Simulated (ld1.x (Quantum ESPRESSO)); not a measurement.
# LDA (PZ) ultrasoft dataset for niobium, scalar-relativistic all-electron reference.

```json
{"Element": "Nb", "Generator": "ld1.x (Quantum ESPRESSO) 7.5", "Type": "ultrasoft", "Functional": "LDA (PZ)", "Relativity": "scalar-relativistic", "Frozen core": "[Ar] 3d10", "Valence charge": "13", "Reference configuration": "4s2 4p6 4d4 5s0 5p0 (charge +1)", "Partial waves": "4s (bound): rcut 1.50, rcutus 1.95 bohr; 5s (bound, empty): rcut 1.50, rcutus 1.95 bohr; 4p (bound): rcut 1.70, rcutus 1.80 bohr; 5p (bound, empty): rcut 1.70, rcutus 1.80 bohr; 4d (bound): rcut 1.40, rcutus 1.70 bohr; 4d channel at 1.25 Ry: rcut 1.40, rcutus 1.70 bohr", "Local potential": "all-electron potential smoothed inside 1.80 bohr (lloc = -1)", "Core correction": "a·sin(br)/r model core inside 1.55 bohr", "Augmentation charge": "built from norm-conserving waves at rcut, not smoothed further"}
```

All-electron outer shells of the reference configuration (LDA (PZ), scalar-relativistic, ld1.x):

| shell | level (eV) | outermost node (bohr) | outermost maximum (bohr) |
| --- | --- | --- | --- |
| 3d | -203.04 | – | 0.33 |
| 4s | -64.96 | 0.53 | 1.02 |
| 4p | -41.14 | 0.54 | 1.12 |
| 5s | -9.73 | 1.40 | 2.89 |
| 4d | -9.55 | 0.55 | 1.51 |
| 5p | -5.92 | 1.61 | 3.62 |

Question: Does the generator finish with these settings?

Answer: Yes, a potential is produced.

Question: Is the overlap operator S = 1 + Σ q|β⟩⟨β| positive definite (Bessel basis up to 400 Ry)?

Answer: Yes: its lowest eigenvalue is 0.10 (s channel).

Its largest configuration-test error is -1171 meV (4s2 4p6 4d4 5s1 5p0), which is poor. Test run stopped at test 2 of 9 (negative rho).

A Bessel basis up to 400 Ry misses an occupied level by 1.05 Ry, so cutoffs and ghosts were not judged.

The calculation behind this took 1 s on one thread (processor not recorded).
